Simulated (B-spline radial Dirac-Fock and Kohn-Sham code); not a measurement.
**Elastic scattering of 329 eV electrons by atomic bohrium**

Model: relativistic (Dirac) partial waves in the static field of the Dirac-Fock atom with Furness-McCarthy exchange, without polarisation or absorption potentials. Program: an atomic code on a B-spline grid.

Input of the calculation (task.json; shells as n, l, electrons):

```json
{"items": [{
  "Z": 107,
  "q": 0,
  "cfg": [[1, 0, 2], [2, 0, 2], [2, 1, 6], [3, 0, 2], [3, 1, 6], [3, 2, 10], [4, 0, 2], [4, 1, 6], [4, 2, 10], [4, 3, 14], [5, 0, 2], [5, 1, 6], [5, 2, 10], [5, 3, 14], [6, 0, 2], [6, 1, 6], [6, 2, 5], [7, 0, 2]],
  "A": 270,
  "rrms": 5.9733,
  "do": "elastic",
  "energies": [[329.0, 0]],
  "theta": [5, 10, 15, 20, 25, 30, 35, 40, 45, 50, 55, 60, 65, 70, 75, 80, 85, 90, 95, 100, 105, 110, 115, 120, 125, 130, 135, 140, 145, 150, 155, 160, 165, 170, 175]
}]}
```

Run with: `python xray2_run.py task.json out`

```
θ (°)  dσ/dΩ (a₀²/sr)  Sherman function
    5            83.4            -0.002
   10            30.9            -0.009
   15            6.20            -0.045
   20            1.15            -0.137
   25            1.89             0.019
   30            2.69             0.077
   35            2.34             0.125
   40            1.33             0.204
   45           0.407             0.407
   50          0.0262             0.854
   55           0.177            -0.626
   60           0.559            -0.356
   65           0.843            -0.270
   70           0.859            -0.234
   75           0.647            -0.212
   80           0.367            -0.162
   85           0.171             0.067
   90           0.116             0.526
   95           0.155             0.541
  100           0.194             0.412
  105           0.175             0.321
  110           0.108             0.187
  115          0.0617            -0.288
  120          0.0998            -0.500
  125           0.229            -0.307
  130           0.384            -0.199
  135           0.467            -0.149
  140           0.411            -0.127
  145           0.239            -0.126
  150          0.0598            -0.140
  155          0.0225             0.394
  160           0.231             0.083
  165           0.677             0.033
  170            1.23             0.015
  175            1.68             0.006
```

The total elastic cross section is 14.4 a₀², the first transport cross section 4.17 a₀² and the second, weighted with (3/2) sin²θ, 5.07 a₀². The mean deflection is ⟨1 − cos θ⟩ = 0.290, and 10 % of the collisions scatter beyond 90°.

On this grid of angles the cross section has minima near 20°, 50°, 90°, 115°, 155°, from interference among the few low partial waves with large phase shifts.
